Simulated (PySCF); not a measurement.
Positional isomers: quinoline silyl. All species are isolated molecules in the gas phase. Strings in code marks are SMILES.

The four lowest singlet excitations (Tamm–Dancoff). These are PBE-D3(BJ)/def2-TZVP // PBE-D3(BJ)/def2-SVP in PySCF 2.14.0 values and carry that method's errors. Excitations are Tamm–Dancoff values on a coarser integration grid. The basis has no diffuse functions, so Rydberg states are missing or too high.

```csv
state,energy (eV),wavelength (nm),oscillator strength
S1,3.31,375,0.001
S2,3.97,313,0.024
S3,4.11,302,0.000
S4,4.13,300,0.030
```

Name which member gives these states.
A) `[SiH3]c1ccc2ccccc2n1`
B) `[SiH3]c1cccc2cccnc12`
C) `[SiH3]c1ccc2cccnc2c1`
D) `[SiH3]c1ccc2ncccc2c1`

A, `[SiH3]c1ccc2ccccc2n1`
